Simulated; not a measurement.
A barrier at the coupled-cluster level

Start structure (Si$_{2}$H$_{6}$SO, singlet), relaxed at PBE0-D4/def2-TZVP:

```csv
atom,x (Å),y (Å),z (Å)
Si1,0.2457,0.6656,-0.2012
S2,1.6013,-0.3112,-1.5384
O3,-0.9915,1.4250,-0.9827
H4,-1.4932,0.9043,-1.6129
H5,0.9399,1.7614,0.5161
Si6,-0.4742,-1.0380,1.2416
H7,2.0774,0.8249,-2.0777
H8,0.6688,-1.5575,2.0381
H9,-1.0575,-2.1561,0.4498
H10,-1.5167,-0.5184,2.1670
```

The step: Si₂H₆SO ([OH][SiH]([SiH3])[SH]) → Si₂H₄O ([O][SiH][SiH3]) + H₂S (still joined by a long Si–S bond); bonds formed: S2–H4; bonds broken: O3–H4; bonds weakened to dative contacts: Si1–S2. Computed with an electronic-structure code (basis: def2-TZVPP and def2-QZVPP); correlated methods freeze the cores. Extrapolation: Hartree–Fock as exp(−7.88 √X), correlation as X^−2.97. Energies below are by CCSD(T) at an estimated basis limit (MP2 extrapolated from triple and quadruple zeta, plus CCSD(T) − MP2 in triple zeta).

**Question.** What are the electronic barrier and the energy of the step, from the start structure to the end structure? (An estimate is asked for; the value comes from the calculation.)

**Answer.** Computed: Barrier 221.9 kJ/mol; step energy 205.7 kJ/mol (uphill); reverse barrier, their difference, 16.3 kJ/mol. Barrier and step energy count from the start structure, the reverse barrier from the end structure.

The saddle point: One imaginary mode of 522i cm⁻¹.
```tsv
pair	start (Å)	saddle (Å)	end (Å)
S2–H4	3.33	1.43	1.35
Si1–S2	2.14	2.46	2.55
O3–H4	0.96	1.72	3.08
```

Zero-point energy (harmonic, PBE0-D4): ZPE is 151.3 kJ/mol at the start and 138.7 kJ/mol at the saddle, so the barrier goes from 221.9 to 209.4 kJ/mol.

No T1 diagnostic of these runs exceeds 0.018.

Labels in which every atom is bracketed show which atoms are joined, not bond orders.

For scale, one of the runs: CCSD(T)/def2-TZVPP, 241 basis functions, launched by `dft run in.yaml --threads 4 --pin off --events-out ev --progress --plain --max-ram 9574MiB`. Time: 64 s of wall clock on 4 CPU threads of an Arm Neoverse V2; the host was shared. Peak host memory: 4.2 GiB.
